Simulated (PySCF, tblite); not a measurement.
Isomers of C4H4F3P, one GFN2-xTB conformer each. Single-point energies are computed at PBE0/pcSseg-1 (PySCF, gas phase, no added dispersion term), electronic only.

```csv
SMILES,GFN2-xTB relative energy (kJ/mol)
FC(F)(F)CCC#P,0.0
CP1C=C1C(F)(F)F,91.3
C=C/P=C\C(F)(F)F,52.7
```

Conformers: `[F:1][C:2]([F:3])([F:4])[CH2:5][CH2:6][C:7]#[P:8]` with C2–C5–C6–C7 180°; `[CH2:1]=[CH:2]/[P:3]=[CH:4]\[C:5]([F:6])([F:7])[F:8]` with C1–C2–P3–C4 -79°.

Task: What does PBE0/pcSseg-1 give for the same structures?

Result: 
| SMILES | PBE0/pcSseg-1 E (Eh) | PBE0/pcSseg-1 (kJ/mol) | GFN2-xTB (kJ/mol) | point group |
| --- | --- | --- | --- | --- |
| FC(F)(F)CCC#P | -795.03568 | 0.0 | 0.0 | Cs |
| C=C/P=C\C(F)(F)F | -795.00927 | 69.3 | 52.7 | C1 |
| CP1C=C1C(F)(F)F | -795.00249 | 87.1 | 91.3 | C1 |

Both levels put the same isomer lowest; measured from each level's own lowest isomer, the values differ by up to 16.6 kJ/mol (C=C/P=C\C(F)(F)F: 52.7 against 69.3). As drawn, the highest has a three-membered ring and a C=C bond outside aromatic rings, which the lowest lacks.

Task: Which frontier levels, dipoles and rotational constants go with these structures?

Result: 
| SMILES | HOMO (eV, PBE0/pcSseg-1) | LUMO (eV) | dipole (D) | A, B, C (MHz) |
| --- | --- | --- | --- | --- |
| FC(F)(F)CCC#P | -7.84 | -1.33 | 0.93 | 4803, 628.0, 619.5 |
| C=C/P=C\C(F)(F)F | -7.82 | -2.55 | 1.61 | 2729, 1354, 1115 |
| CP1C=C1C(F)(F)F | -7.31 | -1.25 | 2.62 | 3194, 1051, 1001 |

Task: What happens when harmonic zero-point energies from GFN2-xTB frequencies are added?

Result: 
| SMILES | ZPE (kJ/mol) | electronic (kJ/mol) | with ZPE (kJ/mol) |
| --- | --- | --- | --- |
| FC(F)(F)CCC#P | 194.6 | 0.0 | 0.0 |
| C=C/P=C\C(F)(F)F | 185.9 | 69.3 | 60.7 |
| CP1C=C1C(F)(F)F | 184.1 | 87.1 | 76.6 |

The zero-point energies span 10.5 kJ/mol. The order is unchanged.

Wall-clock times with 12 atoms in the input, where recorded: PBE0/pcSseg-1 NMR shielding in PySCF (3 runs), 18 to 88 s each. They ran on one thread of Arm Neoverse N1 or Arm Neoverse V1 (where recorded). Some hosts were shared, so the times are rough.
